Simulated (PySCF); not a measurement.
PySCF input:

```python
from pyscf import gto, scf, dft

mol = gto.M(
    atom='''
    Ge   -0.00263055   -0.00149746    0.06746787
    H     0.01752085   -1.13988723   -1.10627570
    H     0.06665674    1.18780607   -1.05269626
    ''',
    basis='def2-tzvpd',
    charge=-1,
    spin=1,
    verbose=4,
)

mf = dft.UKS(mol, xc='m06l').density_fit(auxbasis='def2-universal-jkfit')
mf.grids.level = 4
mf.conv_tol = 1e-9
mf.max_cycle = 100
mf.max_memory = 1500
mf.kernel()
if not mf.converged:
    mf = mf.newton()
    mf.kernel(mf.make_rdm1())
for _ in range(2):
    mo, _, stable, _ = mf.stability(return_status=True)
    if stable:
        break
    mf.kernel(mf.make_rdm1(mo, mf.mo_occ))
mf.analyze()
```

### Question
What final total energy does it print?

### Answer
-2078.11763 Eh (M06-L/def2-TZVPD).
